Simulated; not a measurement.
Program: an electronic-structure code.

Input file:

```yaml
crystal:
  lattice:
    - [5.727565, 0.0, 0.0]
    - [0.0, 5.727565, 0.0]
    - [0.0, 0.0, 19.075]
  atoms:
    - { symbol: Al, position: [0.25, 0.25, 0.0524246] }
    - { symbol: Al, position: [0.75, 0.25, 0.0524246] }
    - { symbol: Al, position: [0.25, 0.75, 0.0524246] }
    - { symbol: Al, position: [0.75, 0.75, 0.0524246] }
    - { symbol: Al, position: [0.00675628, -0.00137354, 0.15914821] }
    - { symbol: Al, position: [0.50693959, 0.00036498, 0.15996223] }
    - { symbol: Al, position: [0.00669461, 0.50105967, 0.15914568] }
    - { symbol: Al, position: [0.50694243, 0.4993808, 0.15998066] }
    - { symbol: Al, position: [0.30537802, 0.24925968, 0.27420466] }
    - { symbol: Al, position: [0.80354399, 0.24939417, 0.27028423] }
    - { symbol: Al, position: [0.31664237, 0.74928073, 0.28018215] }
    - { symbol: Al, position: [0.81764272, 0.74938251, 0.27514144] }
    - { symbol: Al, position: [0.06652975, 0.00676924, 0.38128179] }
    - { symbol: Al, position: [0.58126808, 0.00736834, 0.38086549] }
    - { symbol: Al, position: [0.06647342, 0.49153156, 0.38127253] }
    - { symbol: Al, position: [0.58129197, 0.49091213, 0.38088533] }
    - { symbol: Al, position: [0.32915395, 0.74903495, 0.4717994] }
basis:
  ecutwfc: 420.0
kpoints:
  mp_grid: { grid: [3, 3, 1] }
hamiltonian:
  xc: pbe
  pseudopotentials: { kind: paw, paw: { folder: soft_1 } }
scf:
  occupations: { method: gaussian, width: 0.15 }
  lower_state_search: "off"
  max_iter: 2
neb:
  images: 3
  f_tol: 0.4
  max_iterations: 8
  order_check: false
  constraints: [{ sites: [0, 1, 2, 3] }]
  final_atoms:
    - { symbol: Al, position: [0.25, 0.25, 0.0524246] }
    - { symbol: Al, position: [0.75, 0.25, 0.0524246] }
    - { symbol: Al, position: [0.25, 0.75, 0.0524246] }
    - { symbol: Al, position: [0.75, 0.75, 0.0524246] }
    - { symbol: Al, position: [0.00693958, 0.00036498, 0.15996223] }
    - { symbol: Al, position: [0.50675627, -0.00137354, 0.15914821] }
    - { symbol: Al, position: [0.00694242, 0.4993808, 0.15998066] }
    - { symbol: Al, position: [0.5066946, 0.50105967, 0.15914568] }
    - { symbol: Al, position: [0.30354398, 0.24939417, 0.27028423] }
    - { symbol: Al, position: [0.80537801, 0.24925968, 0.27420466] }
    - { symbol: Al, position: [0.31764271, 0.74938251, 0.27514144] }
    - { symbol: Al, position: [0.81664236, 0.74928073, 0.28018215] }
    - { symbol: Al, position: [0.08126807, 0.00736834, 0.38086549] }
    - { symbol: Al, position: [0.56652974, 0.00676924, 0.38128179] }
    - { symbol: Al, position: [0.08129196, 0.49091213, 0.38088533] }
    - { symbol: Al, position: [0.56647341, 0.49153156, 0.38127253] }
    - { symbol: Al, position: [0.82915394, 0.74903495, 0.4717994] }
```

Command:

```bash
$ dft run input.yaml --threads 1 --pin off --max-ram 3072MiB --backend cpu --events-out ev --progress --plain --runs-dir out
```

**Question.** What does the program answer?

**Answer.** No converged result was reached.

```
[...]
Error: did not converge after 2 iterations: dr2 = 1.98e0 (threshold 1.00e-7), under the density mixer `msr1`, which `scf.mixing.algorithm: auto` chose by the deck's other keys (type `scf.mixing.algorithm: msr1` to keep it); raise `scf.max_iter`, which need not help a stalled SCF, or adjust the mixing (`scf.mixing`) or, under a smearing, its width (`scf.occupations.width`, in either direction: another width is another result); this run sums exchange and correlation on more points than the dense …
```

The run behind this (17 atoms in its input, 2 SCF iterations) lasted 6.7 s of wall time on one thread of Arm Neoverse V1, with a peak memory of 0.51 GiB. The host was shared, so the time is rough. The program was a development build.
